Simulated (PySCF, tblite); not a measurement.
Species: C7H16Si2.
Structure used (GFN2-xTB), in Å, numbered top down from 1:
```xyz
25
C7H16Si2 angstrom
C      2.594    1.936    0.137
C      1.930    0.879   -0.302
C      1.570   -0.271    0.535
C      1.454   -1.638   -0.094
C      0.225   -0.967    0.428
C     -0.886   -0.516   -0.489
Si    -1.758   -2.039   -1.255
C     -1.902    0.352    0.263
Si    -1.223    1.998    0.936
H      2.904    2.022    1.166
H      2.853    2.756   -0.509
H      1.644    0.820   -1.344
H      1.994   -0.226    1.532
H      1.860   -2.488    0.433
H      1.578   -1.693   -1.166
H     -0.154   -1.353    1.369
H     -0.460    0.084   -1.298
H     -2.329   -2.851   -0.179
H     -2.827   -1.571   -2.140
H     -0.798   -2.836   -2.020
H     -2.322   -0.230    1.087
H     -2.737    0.573   -0.407
H     -0.654    2.775   -0.166
H     -0.217    1.774    1.972
H     -2.350    2.733    1.521
```

Computed, not measured: PBE0/pcSseg-1 in PySCF (dipole) on a GFN2-xTB geometry, gas phase.

Masses are those of the commonest isotopes; rigid-rotor values at the optimised geometry. The values belong to one conformer with, in the numbering `[CH2:1]=[CH:2][C@@H:3]1[CH2:4][C@@H:5]1[C@@H:6]([SiH3:7])[CH2:8][SiH3:9]`, C1–C2–C3–C4 -150°, C4–C5–C6–Si7 68°, C5–C6–C8–Si9 64°.

(1) Give the principal moments of inertia and the rotational constants in GHz.

(2) What kind of rotor is it?

(3) Is it planar, by Δ = Ic − Ia − Ib?

(4) Give the other two planar moments, Paa and Pbb, and the rms extents of the mass along the axes.

(5) Which types of transition are allowed, and where do some lines up to J = 2 fall?

Answers

(1) Ia = 390.91, Ib = 579.44, Ic = 868.85 u·Å²; 505379 MHz·u·Å²/I gives 1293, 872.2 and 581.7 MHz, that is A = 1.2928, B = 0.8722, C = 0.5817 GHz.

(2) An asymmetric top: κ = (2 × 872.2 − 1293 − 581.7)/(1293 − 581.7) = -0.18.

(3) Not planar: Δ = Ic − Ia − Ib = -101.50 u·Å². For a rigid frame Δ = −2 Σ m c², so Σ m c² = 50.75 u·Å² lies off the ab plane: 21.76 from hydrogen and 29.00 from heavier atoms. The atom farthest from that plane is 1.78 Å away.

(4) Paa = Σ m a² = (Ib + Ic − Ia)/2 = 528.69 and Pbb = Σ m b² = (Ia + Ic − Ib)/2 = 340.16 u·Å². With the mass M = 156.08 u, the rms extents √(P/M) along a, b and c are 1.84, 1.48, 0.57 Å.

(5) The dipole components are |μa| = 0.16 D, |μb| = 0.39 D, |μc| = 0.24 D. Intensities carry the squares of the components, which stand as 0.16 : 1.00 : 0.39 (a : b : c). Some lines, for components of 0.1 D or more:

```tsv
type	branch	J(Ka,Kc)	MHz	lower level (cm⁻¹)
c	Q	1(1,1) ← 1(0,1)	421	0.048
b	Q	1(1,0) ← 1(0,1)	711	0.048
a	Q	2(1,1) ← 2(1,2)	872	0.150
b	Q	2(1,1) ← 2(0,2)	1108	0.142
c	Q	2(2,1) ← 2(1,1)	1262	0.179
b	Q	2(2,0) ← 2(1,1)	1369	0.179
a	R	1(0,1) ← 0(0,0)	1454	0.000
b	R	1(1,1) ← 0(0,0)	1874	0.000
b	Q	2(2,1) ← 2(1,2)	2133	0.150
c	R	1(1,0) ← 0(0,0)	2165	0.000
b	R	2(0,2) ← 1(1,1)	2380	0.063
a	R	2(1,2) ← 1(1,1)	2617	0.063
a	R	2(0,2) ← 1(0,1)	2801	0.048
b	R	2(1,2) ← 1(0,1)	3038	0.048
a	R	2(1,1) ← 1(1,0)	3198	0.072
c	R	2(1,1) ← 1(0,1)	3909	0.048
b	R	2(2,1) ← 1(1,0)	4460	0.072
c	R	2(2,0) ← 1(1,0)	4567	0.072
c	R	2(2,1) ← 1(1,1)	4751	0.063
b	R	2(2,0) ← 1(1,1)	4857	0.063
```

Its GFN2-xTB frequencies are all real (lowest 46 cm⁻¹). Zero-point vibration and centrifugal distortion are left out. A rigid rotor knows nothing of internal rotation, which can split or shift real lines.

Wall time with 25 atoms in the input: PBE0/pcSseg-1 NMR shielding in PySCF, 1.8 min, on one thread of Arm Neoverse N1. Time covers all that its run computed. The hosts were shared with other jobs, which can slow a run.
